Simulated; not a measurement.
```yaml
crystal:
  periodic: [false, false, false]
  atoms:
    - {symbol: O, position_ang: [-1.102004, 0.425538, 1.989289]}
    - {symbol: C, position_ang: [0.249120, 0.662006, 0.986965]}
    - {symbol: B, position_ang: [-0.009585, -0.094267, -0.251273]}
    - {symbol: O, position_ang: [1.047199, -0.045016, -1.356567]}
    - {symbol: O, position_ang: [-1.085770, -1.230483, -0.463966]}
    - {symbol: H, position_ang: [1.037852, 1.640842, 1.289782]}
    - {symbol: H, position_ang: [0.970553, -0.542234, -2.208456]}
    - {symbol: H, position_ang: [-1.578240, -1.083692, 0.311240]}
basis:
  gaussian: {orbitals: def2-mTZVPP}
total_charge: 3
magnetization: {spin_polarized: true, initial_magnetization: 1}
hamiltonian: {xc: {name: CAM-B3LYP}, dispersion: d4}
output: {forces: true}
```

```sh
$ dft run in.yaml --threads 2 --pin off --events-out ev --progress --plain --max-ram 4352MiB
```

Shortened log:

```
Functional definition: CAM-B3LYP
985 factors; their error is unknown
322 factors; integrals over basis functions are off by at most 1.7e-5 eV
mean field evaluation 1: about -7798.4976 eV, gradient 1.0e2 eV
mean field evaluation 2: about -7280.7370 eV, gradient 2.6e2 eV
mean field evaluation 4: about -7766.9962 eV, gradient 1.2e2 eV
mean field evaluation 8: about -7812.3455 eV, gradient 6.8e1 eV
mean field evaluation 16: about -7847.9649 eV, gradient 9.6e-2 eV
mean field evaluation 96: about -7847.9428 eV, gradient 2.5e-5 eV
mean field -7847.96966154 eV, -288.4075655166 hartree, gradient 1.5e-5 eV, S^2 2.303680; 8 other end points of the search recorded, 0 dependent functions left out
reference -7847.96975222 eV, -288.4075688491 hartree; 18, 17 occupied and 107, 108 virtual orbitals, 985 factors
Total energy: -7848.03369278 eV, -288.4099186213 hartree
Atom 0 at    -1.102004     0.425538     1.989289 Å, force     4.169983     1.150717    -2.179184 eV/Å
Atom 1 at     0.249120     0.662006     0.986965 Å, force    -2.112386     3.551603     5.390750 eV/Å
Atom 2 at    -0.009585    -0.094267    -0.251273 Å, force    -0.372960    -3.748822    -4.137763 eV/Å
Atom 3 at     1.047199    -0.045016    -1.356567 Å, force    -0.440289     0.690428     1.806144 eV/Å
Atom 4 at    -1.085770    -1.230483    -0.463966 Å, force     4.125086     2.314200    -2.021197 eV/Å
Atom 5 at     1.037852     1.640842     1.289782 Å, force    -1.808311    -2.324575    -0.119587 eV/Å
Atom 6 at     0.970553    -0.542234    -2.208456 Å, force    -0.008176    -0.700619    -1.643345 eV/Å
Atom 7 at    -1.578240    -1.083692     0.311240 Å, force    -3.552946    -0.932933     2.904181 eV/Å
Dipole moment:     0.304194     0.318362    -0.103206 e Å
```

Problem. What is wrong with this run?

Solution. The charge is far from anything that the molecule holds. The run converged. The result belongs to that input, not to the molecule as meant.
